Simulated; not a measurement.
The numbers below are computed, except where a source is named.
Kinetic energies: the exact non-interacting value of the Kohn-Sham orbitals and orbital-free approximations, in hartree. Species: Se4+ [Ar] 3d10 4s2; Hs2+ [Rn] 5f14 6d5 7s1; Sn3+ [Kr] 4d10 5s1; Ag [Kr] 4d10 5s1. Code: a radial shooting solver on a logarithmic mesh with Libxc functionals. Model: non-relativistic Kohn-Sham, PBE, spin-polarised, spherical densities, point nucleus. Every spin shell is full or empty, so the densities are truly spherical. Functionals are evaluated on that one density, not self-consistently.

| functional | Se4+ | Hs2+ | Sn3+ | Ag |
|---|---|---|---|---|
| exact | 2395.98 | 37552.0 | 6020.70 | 5197.38 |
| Thomas-Fermi | 2251.5 | 35984 | 5702.3 | 4917.5 |
| von Weizsacker | 1135.8 | 12012 | 2503.2 | 2204.0 |
| TF + vW | 3387.4 | 47996 | 8205.5 | 7121.5 |
| TF + vW/9 | 2377.7 | 37318 | 5980.5 | 5162.4 |
| TF + vW/5 | 2478.7 | 38386 | 6203.0 | 5358.3 |
| LC94 | 2395.9 | 37569 | 6025.3 | 5201.3 |
| revAPBEK | 2403.2 | 37617 | 6039.2 | 5213.9 |
| Perdew 92 | 2378.0 | 37321 | 5981.0 | 5162.8 |
| Thakkar | 2384.1 | 37233 | 5986.8 | 5169.2 |
| Pearson | 2368.7 | 37272 | 5965.7 | 5149.0 |
| LKT | 2931.7 | 42895 | 7177.3 | 6218.7 |
| PG1 | 2819.8 | 41706 | 6929.6 | 6000.6 |
| DePristo-Kress | 2393.4 | 37479 | 6015.5 | 5193.3 |
| Ernzerhof | 2386.4 | 37385 | 5997.3 | 5177.3 |

Run times: 4 timed runs behind this needed 0.25 to 0.55 s of wall time each, on one thread (processor not recorded).
